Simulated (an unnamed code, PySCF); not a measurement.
Constitutional and geometric isomers with formula C3H8Si. All species are isolated molecules in the gas phase. One relaxed conformer stands for each flexible species; it need not be the lowest. Strings in code marks are SMILES.

Quantity: vertical ionisation energy (energy after one electron is removed minus that of the parent at the parent's geometry), in eV. The restricted reference of `C/C=[SiH]/C`, `CCC=[SiH2]` and `C=[SiH]CC` is unstable towards unrestricted orbitals.

Level 1: frozen-core CCSD(T)/cc-pVTZ // PBE0-D3(BJ)/def2-TZVP (unnamed code)
Level 2: PBE-D3(BJ)/def2-TZVP // PBE0-D3(BJ)/def2-TZVP (PySCF)
Level 3: minus the HOMO energy of B3LYP/6-31G* // PBE0-D3(BJ)/def2-TZVP (PySCF)
Level 4: minus the HOMO energy of PBE-D3(BJ)/def2-TZVP // PBE0-D3(BJ)/def2-TZVP (PySCF)

| species | level 1 | level 2 | level 3 | level 4 |
|---|---|---|---|---|
| `C=[Si](C)C` | 7.99 | ___ | 5.45 | 4.93 |
| `C[SiH]1CC1` | 8.86 | ___ | ___ | ___ |
| `CCC=[SiH2]` (C–C–C–Si torsion 119°) | 8.32 | 8.18 | 5.83 | ___ |
| `C=[SiH]CC` (C–Si–C–C torsion 0°) | 8.32 | 8.30 | 5.78 | 5.24 |
| `C=C[SiH2]C` (C–C–Si–C torsion 120°) | 10.23 | 9.68 | 7.31 | 6.72 |
| `C[C@@H]1C[SiH2]1` | ___ | ___ | 6.30 | 5.60 |
| `C/C=C/[SiH3]` | 9.86 | ___ | 7.05 | 6.43 |
| `C/C=[SiH]/C` | 7.92 | 7.78 | 5.43 | 4.87 |

### Question
What belongs in the gaps?

### Answer

- `C=[Si](C)C`, level 2: 7.95
- `C[SiH]1CC1`, level 2: 8.65
- `C[SiH]1CC1`, level 3: 6.22
- `C[SiH]1CC1`, level 4: 5.52
- `CCC=[SiH2]` (C–C–C–Si torsion 119°), level 4: 5.27
- `C[C@@H]1C[SiH2]1`, level 1: 8.87
- `C[C@@H]1C[SiH2]1`, level 2: 8.64
- `C/C=C/[SiH3]`, level 2: 9.40
